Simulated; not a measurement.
**Abstraction of H: NaOH + In(CH3)Cl → NaO + InH(CH3)Cl**

Species: NaOH `[OH][Na]`, singlet; In(CH3)Cl, doublet; NaO, doublet; InH(CH3)Cl, singlet. A radical takes H: the energy is the difference in strength between the O–H bond broken and the In–H bond made.

Shapes, held fixed at every level: PBE0-D4/def2-TZVP. Programs: an electronic-structure code. The zero-point and thermal change to 298 K, harmonic and unscaled (PBE0-D4/def2-TZVP), is -10.0 kJ/mol.

| level | kind | ΔH(298 K) (kJ/mol) | less CCSD(T)/def2-TZVPP | core time (sum over the molecules) |
| --- | --- | --- | --- | --- |
| HF/def2-SVP | Hartree–Fock | +127.3 | -69.5 | – |
| SPW92/def2-TZVPP | LDA | +244.3 | +47.5 | 22 s |
| PBE0-D4/def2-TZVPP | global hybrid | +197.9 | +1.1 | 31 s |
| wB97X-V/def2-TZVPP | range-separated hybrid | +182.6 | -14.2 | 68 s |
| B2PLYP/def2-TZVPP | double hybrid | +205.4 | +8.6 | 36 s |
| CCSD(T)/def2-SVP | coupled cluster or CI | +188.1 | -8.7 | 24 s |
| CCSD/def2-TZVPP | coupled cluster or CI | +191.3 | -5.5 | – |
| CCSD(T)/def2-TZVPP | coupled cluster or CI | +196.8 | 0.0 | 8.5 min |

The highest level, CCSD(T)/def2-TZVPP, gives ΔH(298 K) = +196.8 kJ/mol; the levels span +127.3 to +244.3. The column of differences is taken from that level and isn't an error. No measured value is set beside it here. Open shells run unrestricted. For atoms past krypton def2 sets carry core potentials with scalar relativity. Outer-core shells of In, Na are correlated in most correlated rows, in sets that cover them unevenly. Core time is wall time times threads, on shared x86 and Arm servers, and rough.

Run times: 28 timed runs behind this (inputs of 2 to 7 atoms) took 0.31 s to 3.1 min of wall time each (median 3.3 s), on 2 to 4 threads of AMD EPYC 7R13 (where recorded). For example: CCSD(T)/def2-SVP single point (4 runs), 0.31 to 7.5 s each; PBE0-D4/def2-TZVP vibrational analysis (4 runs), 5.5 s to 1.7 min each. The times give a sense of scale, and aren't a controlled comparison. Some hosts were shared, and the program was a development build.
